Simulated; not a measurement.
Results of a calculation; reference values are marked as such.
Tc2+, 41 electrons, occupied as [Kr] 4d4.75 5s0.25 (fractional occupations, a model configuration).

Level of theory: scalar-relativistic Kohn-Sham, r2SCAN, spin-unpolarised, spherical densities, finite nucleus; meta-GGA in the generalised Kohn-Sham scheme; Fermi nuclear charge, rms radius 4.4112 fm (a radial shooting solver on a logarithmic mesh with Libxc functionals).

Energy parts (hartree):
| part | energy |
|---|---|
| total | -4285.24180 |
| kinetic | 4424.94719 |
| electron-nucleus | -10301.14666 |
| Hartree | 1719.17820 |
| exchange-correlation | -128.22054 |

Orbitals (lengths in bohr, moments of r in powers of bohr; <r^-3> diverges for s and p1/2; r(max) is where P^2 peaks):
orbital  occ.  eigenvalue (hartree)      <r>   r(max)  <r^-3>
1s          2             -769.1906  0.03429  0.02228       -
2s          2             -110.7523   0.1495   0.1261       -
2p          6             -99.09347   0.1304   0.1009    2770
3s          2             -20.02250   0.4144   0.3717       -
3p          6             -16.15873   0.4157   0.3654   469.5
3d         10              -9.92443   0.3990   0.3123   62.55
4s          2              -3.40591    1.060   0.9509       -
4p          6              -2.34632    1.171    1.023   69.06
4d       4.75              -0.85327    1.596    1.255   5.330
5s       0.25              -0.66930    2.833    2.525       -
5p          0              -0.46918    3.422    3.027   7.348

The highest occupied level is 5s at -18.212 eV. The electron density at the nucleus is 1.022e+05 e/bohr^3 (large components only).

Time and hardware: the calculation behind this needed 0.11 s of wall time on one thread (processor not recorded).
